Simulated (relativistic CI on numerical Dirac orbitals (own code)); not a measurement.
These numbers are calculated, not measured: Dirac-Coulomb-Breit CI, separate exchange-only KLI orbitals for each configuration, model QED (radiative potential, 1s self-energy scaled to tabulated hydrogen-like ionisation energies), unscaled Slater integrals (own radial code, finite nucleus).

The strongest absorption lines from the ground level of an ion, among the configurations computed and to levels below about 22200 eV (vacuum wavelength in nm, gf): 0.05620 (0.084), 0.05722 (0.063), 0.06318 (1.4e-05), 0.07211 (0.28), 0.07629 (0.27), 0.35469 (0.36), 4.5241 (0.0079).

(1) Which ion is it?
A. Ta69+
B. Fr85+
C. Fr83+
D. Md97+

Answers

(1) C. Fr83+ has 4 electrons and the ground level 2s2 1S_0; the strongest line goes to 2s 2p 1P°_1. The pattern of lines fixes the number of electrons, and along that sequence the line energies rise steadily with the charge (about as its square where n changes within one kind of shell, about linearly where n is kept but much faster in heavy ions where fine structure, which grows about as Z⁴, sets the gap, and irregularly where shells cross), which fixes Z. Configurations outside the model, such as inner-shell arrays, can give stronger lines. At this charge energies of transitions that change n are usually good to better than 1 %, and those within a shell (Δn = 0) to a few per cent.

LS names give the leading component of a level, which can be under half, so a name can repeat, a term be missing and a line seem to break the LS rules.

The calculation behind this took 0.6 s on one thread (processor not recorded).
